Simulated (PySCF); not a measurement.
Ligand exchange on a metal centre used in film growth or etching (Mo NH2-CH3). Isolated molecules, 0 K electronic values unless said otherwise. One relaxed conformer stands for each flexible species; it need not be the lowest.

Level of theory: TPSSh-D3(BJ)/def2-TZVP // BP86-D3(BJ)/def2-SVP (PySCF). 

```json
[
 {"species": "0 of 6 NH2 replaced by CH3 ([Mo(NH2)6])", "charge on the central atom (Mulliken) (e)": "…", "HOMO–LUMO gap (eV)": "3.26", "mean distance from the central atom to its bonded neighbours (Å)": "2.002", "LUMO (eV)": "-2.18"},
 {"species": "1 of 6 NH2 replaced by CH3 ([Mo(NH2)5(CH3)])", "charge on the central atom (Mulliken) (e)": "…", "HOMO–LUMO gap (eV)": "3.34", "mean distance from the central atom to its bonded neighbours (Å)": "2.034", "LUMO (eV)": "-2.12"},
 {"species": "2 of 6 NH2 replaced by CH3", "charge on the central atom (Mulliken) (e)": "…", "HOMO–LUMO gap (eV)": "…", "mean distance from the central atom to its bonded neighbours (Å)": "2.060", "LUMO (eV)": "-2.36"},
 {"species": "3 of 6 NH2 replaced by CH3 ([Mo(NH2)3(CH3)3])", "charge on the central atom (Mulliken) (e)": "…", "HOMO–LUMO gap (eV)": "3.22", "mean distance from the central atom to its bonded neighbours (Å)": "2.089", "LUMO (eV)": "-2.78"},
 {"species": "4 of 6 NH2 replaced by CH3", "charge on the central atom (Mulliken) (e)": "1.18", "HOMO–LUMO gap (eV)": "3.11", "mean distance from the central atom to its bonded neighbours (Å)": "2.113", "LUMO (eV)": "-2.95"},
 {"species": "6 of 6 NH2 replaced by CH3 ([Mo(CH3)6])", "charge on the central atom (Mulliken) (e)": "0.82", "HOMO–LUMO gap (eV)": "3.76", "mean distance from the central atom to its bonded neighbours (Å)": "2.159", "LUMO (eV)": "…"}
]
```

Question: Complete the blanks.

Answer: 
- 0 of 6 NH2 replaced by CH3 ([Mo(NH2)6]), charge on the central atom (Mulliken) (e): 1.57
- 1 of 6 NH2 replaced by CH3 ([Mo(NH2)5(CH3)]), charge on the central atom (Mulliken) (e): 1.45
- 2 of 6 NH2 replaced by CH3, charge on the central atom (Mulliken) (e): 1.39
- 2 of 6 NH2 replaced by CH3, HOMO–LUMO gap (eV): 3.24
- 3 of 6 NH2 replaced by CH3 ([Mo(NH2)3(CH3)3]), charge on the central atom (Mulliken) (e): 1.28
- 6 of 6 NH2 replaced by CH3 ([Mo(CH3)6]), LUMO (eV): -2.60
